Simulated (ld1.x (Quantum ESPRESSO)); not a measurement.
LDA (PZ) ultrasoft dataset for oxygen (O), scalar-relativistic all-electron reference.

- Element: O (Z = 8)
- Generator: ld1.x (Quantum ESPRESSO) 7.5
- Type: ultrasoft
- Functional: LDA (PZ)
- Relativity: scalar-relativistic
- Frozen core: [He]
- Valence charge: 6
- Reference configuration: 2s2 2p4
- Partial waves: 2s (bound): rcut 0.45, rcutus 0.60 bohr; 2s channel at 0.25 Ry: rcut 0.45, rcutus 0.60 bohr; 2p (bound): rcut 0.90, rcutus 1.10 bohr; 2p channel at 0.05 Ry: rcut 0.90, rcutus 1.10 bohr; 3d channel at -0.15 Ry: rcut 0.75, rcutus 1.00 bohr
- Local potential: all-electron potential smoothed inside 0.60 bohr (lloc = -1)
- Core correction: none
- Augmentation charge: built from norm-conserving waves at rcut, not smoothed further

Task: Does this generation succeed?

Result: No. ld1.x (Quantum ESPRESSO) 7.5 stopped with "run_pseudo: Errors in PS-KS equation": the pseudo-atom solver did not find the valence states with the expected number of nodes, which is the usual sign of a ghost state. Before that it printed "Warning: n=1, l=0 expected 0 nodes, found 1".

Timing: the run behind this lasted 0.41 s of wall time on one thread (processor not recorded).
